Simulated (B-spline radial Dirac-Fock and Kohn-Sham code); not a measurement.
## Photoemission from Ra²⁺ at 3440 eV, detector at θ = 30°, φ = 0°

System: the Ra²⁺ ion, configuration [Xe] 4f14 5d10 6s2 6p6. Level of theory: Dirac-Hartree-Slater photoionisation with a Latter tail; cross sections with all multipoles, angular parameters from the dipole term and its interference with E2; an atomic code on a B-spline grid. Thresholds are orbital energies of the model. For linearly polarised light dσ/dΩ = σ/(4π) [1 + β P₂(cos θ) + (δ + γ cos²θ) sin θ cos φ], with θ from the polarisation vector and φ the angle between the beam and the projection of the electron momentum on the plane normal to the polarisation. The dipole factor is 1 + βP₂ and the non-dipole term is the rest of the bracket. Open shells are filled statistically over j.

Input file task.json (cfg lists n, l and occupation; rrms is the nuclear radius in fm):

```json
{"items": [{
  "Z": 88,
  "q": 2,
  "cfg": [[1, 0, 2], [2, 0, 2], [2, 1, 6], [3, 0, 2], [3, 1, 6], [3, 2, 10], [4, 0, 2], [4, 1, 6], [4, 2, 10], [4, 3, 14], [5, 0, 2], [5, 1, 6], [5, 2, 10], [6, 0, 2], [6, 1, 6]],
  "A": 226,
  "rrms": 5.7211,
  "do": "xps",
  "hv": [53.7, 60, 104.0, 108.0, 121.0, 200, 277.0, 367.0, 400.0, 403.0, 457.0, 552.0, 732.0, 800, 831.0, 877.0, 888.0, 967.0, 1000, 1253.6, 2000, 3420.0, 3440.0, 3520.0, 5310.0, 6000, 6960.0, 7290.0, 13300.0, 15000]
}]}
```

Launch: `python xray2_run.py task.json out`

```
subshell  threshold (eV)  σ (kb)     β      γ       δ  dipole factor  non-dipole term  dσ/dΩ (kb/sr)
   3d3/2          3271.5     190  0.36  -0.13  -0.027          1.228           -0.064           17.6
   3d5/2          3123.6     265  0.62  -0.23  -0.040          1.385           -0.106           26.9
      4s          1203.0    8.95  1.81   0.55  -0.002          2.130           +0.207           1.67
   4p1/2          1061.9    11.2  1.63   0.21  -0.005          2.019           +0.076           1.88
   4p3/2           880.1    27.0  1.61   0.03   0.000          2.007           +0.012           4.33
   4d3/2           649.6    30.4  1.35   0.02   0.033          1.841           +0.025           4.51
   4d5/2           615.5    42.0  1.36   0.07   0.030          1.849           +0.043           6.32
   4f5/2           312.2    15.7  1.06   0.61   0.149          1.662           +0.305           2.45
   4f7/2           303.6    19.5  1.04   0.64   0.150          1.648           +0.314           3.04
      5s           266.5    2.43  1.83   0.36  -0.003          2.142           +0.132          0.440
   5p1/2           213.2    2.76  1.71   0.08  -0.009          2.069           +0.025          0.460
   5p3/2           172.5    6.16  1.69  -0.02   0.000          2.054           -0.009           1.00
   5d3/2           93.98    5.12  1.42   0.09   0.034          1.886           +0.051          0.789
   5d5/2           88.07    6.97  1.40   0.14   0.031          1.876           +0.069           1.08
      6s           52.13   0.477  1.83   0.32  -0.003          2.145           +0.118         0.0859
   6p1/2           37.40   0.454  1.72   0.06  -0.009          2.077           +0.018         0.0756
   6p3/2           31.03   0.939  1.70  -0.03   0.001          2.062           -0.011          0.153
```

Values without a named source are computed, but for edge energies of neutral atoms, which are taken from tables.
